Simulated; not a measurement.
The numbers below are computed, except where a source is named.
The lawrencium ion Lr3+, 100 electrons, occupied as [Rn] 5f14. Code: a radial shooting solver on a logarithmic mesh with Libxc functionals. Model: Dirac Kohn-Sham, LDA (Slater exchange, Perdew-Wang correlation), spin-unpolarised, spherical densities, point nucleus; speed of light set to 274.072 atomic units (2 times the physical value, a model run).

Normalised radial functions P(r) = r R(r) (large component), r in bohr:

| r | 5d3/2 | 6s1/2 |
|---|---|---|
| 0.001361 | 0.0001 | 0.0587 |
| 0.002113 | 0.0003 | 0.0809 |
| 0.003281 | 0.0009 | 0.1056 |
| 0.005095 | 0.0028 | 0.1257 |
| 0.007911 | 0.0088 | 0.1251 |
| 0.01228 | 0.0269 | 0.0784 |
| 0.01907 | 0.0768 | -0.0328 |
| 0.02961 | 0.1944 | -0.1695 |
| 0.04598 | 0.4020 | -0.1794 |
| 0.0714 | 0.5803 | 0.0746 |
| 0.1109 | 0.3404 | 0.2831 |
| 0.1721 | -0.4725 | -0.1046 |
| 0.2673 | -0.7322 | -0.3524 |
| 0.415 | 0.5152 | 0.3886 |
| 0.6444 | 1.4091 | 0.2682 |
| 1 | 0.7869 | -0.8461 |
| 1.553 | 0.1517 | -0.8835 |
| 2.412 | 0.0085 | -0.2771 |
| 3.745 | 0.0001 | -0.0244 |

5d3/2: eigenvalue -188.60 eV, 2 radial nodes at r = 0.136, 0.359 bohr, <r> = 0.701 bohr, 90 % of the charge inside 1.02 bohr. 6s1/2: eigenvalue -73.738 eV, 5 radial nodes at r = 0.0171, 0.0647, 0.159, 0.339, 0.716 bohr, <r> = 1.37 bohr, 90 % of the charge inside 1.95 bohr.

Time and hardware: the run behind this needed 0.27 s on one thread (processor not recorded).
